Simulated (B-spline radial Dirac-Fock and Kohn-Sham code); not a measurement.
# Magnetic form factor of the 4d shell of Rn⁴⁵⁺

System: radon as Rn⁴⁵⁺, configuration 1s2 2s2 2p6 3s2 3p6 3d10 4s2 4p6 4d5.

Input of the calculation (task.json; shells as n, l, electrons):

```json
{"items": [{
  "Z": 86,
  "q": 45,
  "cfg": [[1, 0, 2], [2, 0, 2], [2, 1, 6], [3, 0, 2], [3, 1, 6], [3, 2, 10], [4, 0, 2], [4, 1, 6], [4, 2, 5]],
  "A": 222,
  "rrms": 5.6915,
  "do": ["scatter"],
  "s": [0.0, 0.05, 0.1, 0.15, 0.2, 0.25, 0.3, 0.35, 0.4, 0.45, 0.5, 0.6, 0.7, 0.8, 0.9, 1.0, 1.1, 1.2, 1.4, 1.6, 1.8, 2.0, 2.5, 3.0, 3.5, 4.0, 5.0, 6.0],
  "pz": [0, 0.1, 0.2, 0.3, 0.4, 0.5, 0.6, 0.8, 1.0, 1.2, 1.4, 1.6, 1.8, 2.0, 2.5, 3.0, 4.0, 5.0, 7.0, 10.0, 15.0, 20.0, 30.0, 40.0, 60.0, 100.0],
  "hv_scatter": [1000, 2000, 8047.8, 10000, 20000, 50000, 100000, 500000]
}]}
```

Run with: `python xray_run.py task.json out`

The computed values come from a B-spline atomic structure program: relativistic Hartree-Fock (Dirac-Fock) wave functions, averaged over the configuration. ⟨j_K⟩ is the integral of the 4d radial density with the spherical Bessel function j_K(4πsr), s = sin θ/λ.

```
s (Å⁻¹)    ⟨j0⟩    ⟨j2⟩    ⟨j4⟩
      0  1.0000  0.0000  0.0000
   0.05  0.9975  0.0010  0.0000
    0.1  0.9902  0.0039  0.0000
   0.15  0.9780  0.0088  0.0000
    0.2  0.9612  0.0154  0.0001
   0.25  0.9400  0.0237  0.0002
    0.3  0.9146  0.0336  0.0004
   0.35  0.8853  0.0448  0.0008
    0.4  0.8526  0.0572  0.0013
   0.45  0.8167  0.0706  0.0020
    0.5  0.7782  0.0846  0.0030
    0.6  0.6950  0.1138  0.0058
    0.7  0.6065  0.1430  0.0101
    0.8  0.5164  0.1704  0.0160
    0.9  0.4281  0.1943  0.0236
      1  0.3443  0.2135  0.0327
    1.1  0.2676  0.2271  0.0432
    1.2  0.1997  0.2347  0.0546
    1.4  0.0936  0.2319  0.0788
    1.6  0.0278  0.2087  0.1012
```

Radial moments of the shell: ⟨r²⟩ = 0.1339, ⟨r⁴⟩ = 0.02617, ⟨r⁶⟩ = 0.006718 in powers of bohr.
